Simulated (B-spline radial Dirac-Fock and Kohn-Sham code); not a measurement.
## Form factor and incoherent scattering function of Mt¹⁰⁵⁺

System: Mt¹⁰⁵⁺ in the configuration [He] 2s2 (predicted ground configuration).

The run's input, task.json:

```json
{"items": [{
  "Z": 109,
  "q": 105,
  "cfg": [[1, 0, 2], [2, 0, 2]],
  "A": 277,
  "rrms": 6.0196,
  "do": ["scatter"],
  "s": [0.0, 0.09, 0.1, 0.12, 0.15, 0.18, 0.21, 0.25, 0.3, 0.36, 0.43, 0.51, 0.61, 0.72, 0.86, 1.03, 1.23, 1.47, 1.75, 2.08, 2.48, 2.96, 3.53],
  "pz": [0, 0.1, 0.14, 0.2, 0.29, 0.41, 0.58, 0.82, 1.2, 1.7, 2.4, 3.4, 4.8, 6.8, 9.6, 14.0, 19.0, 28.0, 39.0, 56.0, 79.0],
  "hv_scatter": [1000, 2000, 8047.8, 10000, 30000, 50000, 100000, 500000]
}]}
```

Command: `python xray_run.py task.json out`

Calculated with a radial finite-basis atomic code, using configuration-average Dirac-Fock orbitals. f₀ is the Fourier transform of the spherical electron density, S the Waller-Hartree incoherent function, and s = sin θ/λ. The electron scattering factor follows from the Mott-Bethe formula f_e = 0.023934 Å⁻¹·(Z − f₀)/s².

```tsv
s (Å⁻¹)	f₀	S	f_e (Å)
0	4.000	0.000	–
0.09	4.000	0.001	310.256
0.1	4.000	0.001	251.308
0.12	4.000	0.001	174.520
0.15	3.999	0.001	111.693
0.18	3.999	0.002	77.565
0.21	3.999	0.003	56.987
0.25	3.998	0.004	40.210
0.3	3.997	0.006	27.924
0.36	3.996	0.008	19.392
0.43	3.994	0.012	13.592
0.51	3.991	0.017	9.663
0.61	3.988	0.024	6.755
0.72	3.983	0.034	4.849
0.86	3.976	0.048	3.399
1.03	3.965	0.069	2.370
1.23	3.951	0.097	1.662
1.47	3.930	0.137	1.164
1.75	3.902	0.192	0.821
2.08	3.863	0.266	0.582
2.48	3.807	0.369	0.409
2.96	3.731	0.506	0.288
3.53	3.628	0.683	0.202
```

f₀ starts at the number of electrons, 4. The sum of ⟨r²⟩ over the electrons is 0.004456 bohr². For an ion f_e diverges as s goes to zero, because of the net charge.
